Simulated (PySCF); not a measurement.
What settings do to a single point of Dy(C7H7)

The sound run of Dy(C7H7) (singlet in the valence; each metal's 4f electrons, 9 of them, lie in its core potential, out of spins and levels) uses PySCF 2.14.0, RKS PBE0, Dy lcecp-1-SVP with ECP55, C def2-SVP, H def2-SVP; non-relativistic Hamiltonian with scalar-relativistic core potentials where named; density fitting; no spin-orbit coupling, grid (50, 194), threshold 1e-8 Eh and 55 cycles, at the relaxed geometry:

```xyz
15

Dy    0.0000    0.0000   -0.4458
C     1.6491    0.0000    1.3085
C     1.0282    1.2893    1.3085
C    -0.3669    1.6077    1.3085
C    -1.4858    0.7155    1.3085
C    -1.4858   -0.7155    1.3085
C    -0.3670   -1.6077    1.3085
C     1.0282   -1.2893    1.3085
H     2.7410    0.0000    1.2516
H     1.7090    2.1430    1.2516
H    -0.6099    2.6723    1.2516
H    -2.4695    1.1893    1.2516
H    -2.4695   -1.1892    1.2516
H    -0.6100   -2.6723    1.2516
H     1.7089   -2.1430    1.2516
```

There Dy1 has a Mulliken charge of 0.57 e and the dipole about the centre of mass is 7.45 D. Each run below changes one thing and starts from free metal ions and neutral atoms unless it says otherwise; with 55 cycles, smearing, a level shift and second-order steps follow where DIIS fails, and their cycles count. Energy shifts count from the sound run. On f atoms grids over 110 angular points are at least (60, 302).

| change | outcome | cycles | energy shift (eV) | largest force component (eV/Å) | charge on Dy1 (e) | dipole about the centre of mass (D) |
| --- | --- | --- | --- | --- | --- | --- |
| threshold 0.0001 | converged | 6 | 0.0000 | 0.01 | 0.56 | 7.44 |
| all coordinates × 1.12 | converged | 9 | 6.11 | 4.54 | 0.78 | 8.73 |

Q: One further run converged with energy shift (eV) -9.63, largest force component (eV/Å) 6.98, charge on Dy1 (e) 0.71, dipole about the centre of mass (D) 7.78. Which change was it?
A. grid (10, 14)
B. C7 put 1.1 Å from Dy1, limit 91 cycles
C. start from a density of up to 30 smeared cycles (not counted)

A: A.

Q: And the other changes listed?

A: 
```tsv
change	outcome	cycles	energy shift (eV)	largest force component (eV/Å)	charge on Dy1 (e)	dipole about the centre of mass (D)
C7 put 1.1 Å from Dy1, limit 91 cycles	converged	14	45.79	112.14	0.05	6.93
start from a density of up to 30 smeared cycles (not counted)	converged	8	0.0000	0.01	0.57	7.45
```

Unsound on purpose, so not properties of the compound: grid (10, 14); C7 put 1.1 Å from Dy1, limit 91 cycles.

Forces carry noise of the integration grid, about 0.01 to 0.03 eV/Å.

An lcecp potential fixes the number of 4f electrons, so in runs with it no electron can move into or out of that shell.

Cost: 7 timed runs behind this (inputs of 15 atoms) took 6.2 to 60 s of wall time each (median 9.3 s), on 4 threads of Arm Neoverse V2. The hosts were shared, so the times are rough.
